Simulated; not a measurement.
Program: an electronic-structure code. Geometries: PBE0-D4/def2-TZVP. ΔE: electronic, gas phase. CCSD(T)/CBS adds triple-zeta CCSD(T) − MP2 to the extrapolated MP2 energy (def2 sets, frozen cores). One conformer a species, not always the lowest.

`O[SiH2]/C=C\[SiH2]O` + `N[Si](O)(O)O` → `O[SiH2]N[Si](O)(O)O` + `C=C[SiH2]O`  (ligand exchange at the Si–C bond)

`O[SiH2]/C=C\[SiH2]O`:

Cartesian coordinates in Å:
```
O -1.078 1.618 -0.663
Si -1.547 0.032 -0.879
C -0.806 -1.121 0.384
C 0.431 -1.098 0.897
Si 1.858 0.043 0.498
O 1.614 0.978 -0.821
H -1.468 2.087 0.077
H -3.026 -0.060 -0.748
H -1.137 -0.297 -2.262
H -1.488 -1.893 0.749
H 0.668 -1.852 1.653
H 3.051 -0.795 0.218
H 2.124 0.849 1.726
H 0.803 1.508 -0.830
```

`N[Si](O)(O)O`:

Cartesian coordinates in Å:
```
N 0.000 -1.313 0.743
Si 0.034 0.137 -0.137
O -1.245 0.501 -1.098
O 1.335 -0.037 -1.111
O 0.086 1.397 0.914
H 0.289 -2.170 0.302
H -0.689 -1.474 1.458
H -1.829 1.186 -0.770
H 1.302 0.458 -1.931
H 0.718 1.316 1.630
```

`O[SiH2]N[Si](O)(O)O`:

Z-matrix (Å, degrees):
```
Si
N 1 1.732
O 1 1.643 2 112.9
H 1 1.484 2 109.3 3 -122.2
H 1 1.482 2 107.4 3 117.0
Si 2 1.700 1 124.5 3 61.0
H 2 1.008 1 116.9 3 -113.5
H 3 0.961 1 113.3 2 -59.9
O 6 1.645 2 101.7 1 -11.9
O 6 1.633 2 117.1 1 105.1
O 6 1.638 2 112.0 1 -134.9
H 9 0.958 6 115.9 2 147.5
H 10 0.958 6 116.3 2 112.5
H 11 0.958 6 117.0 2 48.5
```

`C=C[SiH2]O`:

```xyz
10

C    -0.064    1.334   -0.952
C     0.524    0.821    0.125
Si    0.035   -0.815    0.857
O    -1.067   -1.592   -0.092
H    -0.877    0.816   -1.455
H     0.231    2.290   -1.377
H     1.329    1.387    0.592
H     1.263   -1.641    1.041
H    -0.624   -0.633    2.174
H    -0.750   -1.968   -0.914
```

| species | HF/def2-TZVPP energy (Eh) |
| --- | --- |
| `O[SiH2]/C=C\[SiH2]O` | -808.18927 |
| `N[Si](O)(O)O` | -571.24270 |
| `O[SiH2]N[Si](O)(O)O` | -936.33624 |
| `C=C[SiH2]O` | -443.12963 |

Question: Work out ΔE.

Answer: ΔE = (-936.33624) + (-443.12963) − (-808.18927) − (-571.24270) = -0.03390 Eh = -89.0 kJ/mol. CCSD(T)/CBS gives -73.7 kJ/mol.

Largest T1 diagnostic among the species: 0.012.

From PBE to PBE0 (25 % exact exchange), in def2-TZVPP and without D4, ΔE moves by −5.7 kJ/mol. In def2-TZVPP, CCSD(T) changes the Hartree–Fock value by +15.1 kJ/mol (the triples alone add +2.8 kJ/mol) and MP2 changes it by +14.2 kJ/mol.

Wall-clock times of runs on species here (10 to 14 atoms): PBE0-D4/def2-TZVPP single point (4 runs), 0.95 to 51 s each on 2 to 4 threads, plus one NVIDIA H100 GPU for 2 of the runs; CCSD(T)/def2-TZVPP single point (4 runs), 17 s to 2.8 min each on 2 to 4 threads, plus one NVIDIA H100 GPU for 2 of the runs; PBE0-D4/def2-TZVP relaxation (4 runs), 17 to 95 s each on 2 to 4 threads, plus one NVIDIA H100 GPU for 2 of the runs; PBE0-D4/def2-TZVP vibrational analysis (2 runs), 44 s to 4 min each on 2 to 4 threads. They ran on AMD EPYC 7R13 or AMD EPYC 9R45 (where recorded). Some hosts and some GPUs were shared, and the program was a development build.
